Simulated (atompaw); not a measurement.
# Cd: variants of one PAW (atompaw) potential

Base potential:

Cd (Z = 48), PAW, made with atompaw 4.2.0.5 (PBE, scalar-relativistic). Core [Ar] 3d10 4s2, reference 4p6 4d10 5s1.5 5p0.5. Waves: 5s (bound): rc 2.10 bohr; 5s channel at 0.65 Ry: rc 2.10 bohr; 4p (bound): rc 1.50 bohr; 5p (bound): rc 1.45 bohr; 4d (bound): rc 2.10 bohr; 4d channel at -0.4 Ry: rc 2.10 bohr. Local part: bessel scheme, radius 1.40 bohr. Core correction: smooth core density matched at 1.10 bohr. Augmentation charge: besselshape compensation charge, radius 1.55 bohr; PAW radius 2.10 bohr; waves and projectors: custom rrkj gramschmidtortho.

Cutoffs, loose and tight: the cutoffs (Ry, on a coarse ladder) from which the occupation-weighted sum of valence levels, in a spherical-Bessel basis at the reference potential, stays within 10 and 1 mRy of its value at 400 Ry. They see the waves, projectors and local potential, not the compensation charge or the core. A dash means not determined.

A true bound ghost makes a file unfit for plane-wave use even where its test errors are small: the radial tests pick states by their node count and pass the ghost by.

```csv
change,outcome,"cutoff, loose","cutoff, tight",bound ghosts
base,generated,45 Ry,70 Ry,none
"local potential bessel scheme, radius 1.78 bohr",generated,45 Ry,70 Ry,none
"waves 5s (bound); 5s channel at 0.65 Ry; 4p (bound); 5p (bound); 4d (bound); 4d channel at -0.4 Ry; augmentation besselshape compensation charge, radius 1.55 bohr; PAW radius 2.10 bohr; waves and projectors: bloechl",failed: atompaw: The overlap operator has at least one negative eigenvalue!,–,–,–
"all radii scaled by about 0.75 (s 1.58, p 1.12, d 1.58 bohr); local potential bessel scheme, radius 1.06 bohr; augmentation besselshape compensation charge, radius 1.16 bohr; PAW radius 1.58 bohr; waves and projectors: custom rrkj gramschmidtortho; core correction smooth core density matched at 0.82 bohr",generated,70 Ry,120 Ry,s
wave 5s (bound): rc 2.10 bohr becomes 5s (bound): rc 1.28 bohr,failed: atompaw: The overlap operator has at least one negative eigenvalue!,–,–,–
reference 4p6 4d10 5s2 5p0,generated,40 Ry,70 Ry,none
"core [Ar] 3d10, valence charge 20; reference 4s2 4p6 4d10 5s1 5p1; waves now 4s (bound): rc 1.15 bohr; 5s (bound): rc 1.65 bohr; 4p (bound): rc 1.15 bohr; 5p (bound): rc 1.65 bohr; 4d (bound): rc 1.65 bohr; 4d channel at -0.6 Ry: rc 1.65 bohr; local potential bessel scheme, radius 1.20 bohr; augmentation besselshape compensation charge, radius 1.60 bohr; PAW radius 1.65 bohr; waves and projectors: custom rrkj gramschmidtortho",failed: atompaw: The overlap operator has at least one negative eigenvalue!,–,–,–
core correction smooth core density matched at 2.06 bohr,generated,45 Ry,70 Ry,none
"augmentation besselshape compensation charge, radius 1.06 bohr; PAW radius 2.10 bohr; waves and projectors: custom rrkj gramschmidtortho",generated,45 Ry,70 Ry,none
wave 5s channel at 0.65 Ry: rc 2.10 bohr becomes 5s channel at 0.65 Ry: rc 1.86 bohr,failed: atompaw: The overlap operator has at least one negative eigenvalue!,–,–,–
"local potential vpsmatchnc scheme with l = 3 at -0.5 Ry, radius 1.40 bohr",failed: atompaw: The overlap operator has at least one negative eigenvalue!,–,–,–
wave 5s channel at 0.65 Ry: rc 2.10 bohr becomes 5s channel at -0.15 Ry: rc 2.10 bohr,generated,45 Ry,70 Ry,none
```

**Question.** What comes out with this change to the base: augmentation besselshape compensation charge, radius 1.55 bohr; PAW radius 2.10 bohr; waves and projectors: custom polynom vanderbiltortho?

**Answer.** outcome: generated; cutoff, loose: 50 Ry; cutoff, tight: 90 Ry; bound ghosts: s.

Timing: 13 timed runs behind this (5 unconverged or failed) lasted 3.4 to 3.9 s of wall time each (median 3.8 s), on one thread (processor not recorded).
